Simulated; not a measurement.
Reaction (formal exchange of groups at the Si–C bond): `O=C[SiH](Cl)O[SiH3]` + `FC#CS` → `[SiH3]O[SiH](S)Cl` + `O=CC#CF`

Computed with an electronic-structure code on PBE0-D4/def2-TZVP structures; ΔE is electronic, products minus reactants. CCSD(T)/CBS is the MP2 limit (def2-TZVPP, def2-QZVPP) plus CCSD(T) − MP2 in def2-TZVPP, frozen cores. Functionals use def2-TZVPP. One conformer a species, not always the lowest.

`O=C[SiH](Cl)O[SiH3]`:

```xyz
11

O    -1.368    0.838   -1.214
C    -1.236    1.420   -0.165
Si    0.150    0.856    1.037
Cl   -0.811    0.210    2.727
O     0.959   -0.329    0.311
Si    0.808   -1.529   -0.818
H    -1.929    2.251    0.098
H     1.067    1.947    1.426
H     1.832   -2.550   -0.487
H    -0.542   -2.136   -0.750
H     1.071   -0.978   -2.167
```

`FC#CS`:

```xyz
5

F    -0.502    1.333   -2.019
C    -0.182    0.578   -1.046
C     0.110   -0.124   -0.121
S     0.601   -1.196    1.080
H    -0.026   -0.590    2.105
```

`[SiH3]O[SiH](S)Cl`:

Z-matrix (Å, degrees):
```
Si
O 1 1.645
H 1 1.486 2 109.9
H 1 1.483 2 109.4 3 -120.3
H 1 1.481 2 107.9 3 119.9
Si 2 1.617 1 144.8 3 28.8
Cl 6 2.052 2 107.9 1 60.1
S 6 2.121 2 113.2 1 -61.8
H 6 1.472 2 109.0 1 179.0
H 8 1.345 6 93.8 2 73.0
```

`O=CC#CF`:

Cartesian coordinates in Å:
```
O 1.200 -1.514 -0.782
C 0.159 -0.928 -0.648
C -0.009 0.242 0.179
C -0.203 1.215 0.850
F -0.384 2.241 1.565
H -0.763 -1.257 -1.164
```

| level | ΔE (kJ/mol) |
| --- | --- |
| r2SCAN-D4 | -124.2 |
| r2SCAN | -124.3 |
| HF/def2-TZVPP | -118.7 |
| SCS-MP2/def2-TZVPP | -117.8 |

(1) What does CCSD(T)/CBS give? (Best estimate.)

Largest T1 diagnostic among the species: 0.015.

## Answers

(1) The program gave: -117.2 kJ/mol. The listed levels differ from it by -7.0, -7.1, -1.5, -0.6 kJ/mol.

CCSD(T)/CBS has its own doubt, a few kJ/mol and more with outer-core shells, so smaller differences from it don't rank the levels.

Wall times of runs on species here (5 to 11 atoms): PBE0-D4/def2-TZVPP single point (4 runs), 1 to 5.5 s each; r2SCAN-D4/def2-TZVPP single point (4 runs), 1.7 to 7.5 s each; MP2/def2-QZVPP single point (4 runs), 5.5 to 32 s each; PBE0-D4/def2-TZVP vibrational analysis (3 runs), 22 s to 3.4 min each; PBE0-D4/def2-TZVP relaxation (4 runs), 11 s to 4.2 min each; CCSD(T)/def2-TZVPP single point (4 runs), 9 s to 4 min each. They ran on 2 to 4 threads of various AMD EPYC, Arm Neoverse and Intel Xeon processors. The hosts were shared, and the program was a development build.
